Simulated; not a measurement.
Reactions of C2H7FSSi (`C[Si](C)(F)S`).

Computed with an electronic-structure code on PBE0-D4/def2-TZVP structures; ΔE is electronic, products minus reactants. CCSD(T)/CBS adds triple-zeta CCSD(T) − MP2 to the extrapolated MP2 energy (def2 sets, frozen cores). This one scheme is used for every species. DFT in def2-TZVPP. Triplets are unrestricted, without spin–orbit coupling. def2 core potentials past Kr. For I outer-core shells are correlated without core-valence functions, which leaves a few kJ/mol of doubt a bond. Each species was taken in one conformer, which may not be the lowest. Close contacts that the SMILES don't draw, and that count in the energies: S···B 2.10 Å in `B[Si](C)(F)S`.

| reaction | CCSD(T)/CBS(def2) (kJ/mol) |
| --- | --- |
| `C[Si](C)(F)S` + HI → `C[Si](C)(F)I` + H₂S | -35 |
| `C[Si](C)(F)S` + BH₃ → `B[Si](C)(F)S` + CH₄ | 11 |
| `C[Si](C)(F)S` → `[CH2]` (triplet) + `C[SiH](F)S` | ? |
| `C[Si](C)(F)S` + H₂S → `C[Si](F)(S)S` + CH₄ | -67 |
| `C[Si](C)(F)S` + `CNB[SiH3]` → `CN(C)B[SiH3]` + `C[SiH](F)S` | 72 |
| `C[Si](C)(F)S` + `BO` → `BO[Si](C)(F)S` + CH₄ | ? |
| `C[Si](C)(F)S` + H₂S → `C[Si](C)(S)S` + H–F | ? |
| `C[Si](C)(F)S` → `CC` + `F[Si]S` | 208 |
| `C[Si](C)(F)S` → `C[Si]F` + CH₃SH | 326 |
| `C[Si](C)(F)S` + NH₃ → `C[Si](C)(N)F` + H₂S | -6 |

(1) Fill in the missing values. (Best estimate.)

Largest T1 diagnostic: 0.015, for `F[Si]S`.

Results:

(1) Computed: `C[Si](C)(F)S` → `[CH2]` (triplet) + `C[SiH](F)S`: +483.5 kJ/mol; `C[Si](C)(F)S` + `BO` → `BO[Si](C)(F)S` + CH₄: -105.0 kJ/mol; `C[Si](C)(F)S` + H₂S → `C[Si](C)(S)S` + H–F: +76.1 kJ/mol.

Wall-clock times of runs on species here (2 to 15 atoms): PBE0-D4/def2-TZVPP single point (22 runs), 0.15 to 5.5 s each on 2 to 4 threads, plus one NVIDIA H100 GPU for one of the runs; PBE0-D4/def2-TZVP vibrational analysis (17 runs), 1.2 s to 3.5 min each on 2 to 4 threads. They ran on various AMD EPYC, Arm Neoverse and Intel Xeon processors (where recorded). Some hosts and some GPUs were shared, so the times are rough. The program was a development build.
